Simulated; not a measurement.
Valence configurations of At II. Method: scalar-relativistic Kohn-Sham, BLYP, spin-polarised, spherical densities, finite nucleus; open shells are filled with parallel spins first (spin-orbit coupling, left out, can overturn this in heavy ions); Fermi nuclear charge, rms radius 5.5391 fm; computed with a radial shooting solver on a logarithmic mesh with Libxc functionals. Energies are relative to [Hg] 6p4; eigenvalues in eV for spin up.

[
 {"valence": "[Hg] 6p4", "E (eV)": "0.000", "moment (Bohr magnetons)": "2", "e(4f)": "-203.23", "e(5d)": "-48.378", "e(6p)": "-14.795", "e(6s)": "-28.132"},
 {"valence": "[Xe] 4f14 5d10 6s1.5 6p4.5", "E (eV)": "6.738", "moment (Bohr magnetons)": "2", "e(4f)": "-204.13", "e(5d)": "-49.230", "e(6p)": "-15.150", "e(6s)": "-28.697"},
 {"valence": "[Xe] 4f14 5d10 6s1 6p5", "E (eV)": "13.525", "moment (Bohr magnetons)": "2", "e(4f)": "-205.03", "e(5d)": "-50.071", "e(6p)": "-15.498", "e(6s)": "-29.250"},
 {"valence": "[Xe] 4f14 5d9.5 6s2 6p4.5", "E (eV)": "17.606", "moment (Bohr magnetons)": "2", "e(4f)": "-206.72", "e(5d)": "-51.023", "e(6p)": "-15.355", "e(6s)": "-29.192"},
 {"valence": "[Xe] 4f14 5d9 6s2 6p5", "E (eV)": "35.973", "moment (Bohr magnetons)": "2", "e(4f)": "-210.20", "e(5d)": "-53.645", "e(6p)": "-15.893", "e(6s)": "-30.220"},
 {"valence": "[Xe] 4f13 5d10 6s2 6p5", "E (eV)": "199.18", "moment (Bohr magnetons)": "2", "e(4f)": "-225.88", "e(5d)": "-55.500", "e(6p)": "-15.978", "e(6s)": "-30.427"},
 {"valence": "[Xe] 4f13 5d9 6s2 6p6", "E (eV)": "240.54", "moment (Bohr magnetons)": "2", "e(4f)": "-232.98", "e(5d)": "-60.798", "e(6p)": "-17.009", "e(6s)": "-32.420"},
 {"valence": "[Xe] 4f12 5d10 6s2 6p6", "E (eV)": "418.13", "moment (Bohr magnetons)": "2", "e(4f)": "-249.09", "e(5d)": "-62.761", "e(6p)": "-17.096", "e(6s)": "-32.633"}
]

NIST lists [Hg] 6p4 as the ground configuration; this level of theory agrees among the configurations tried. The energies are those of spherical high-spin densities, not of single terms.

Timing: 8 timed runs behind this took 0.37 to 0.39 s of wall time each (median 0.38 s), on one thread (processor not recorded).
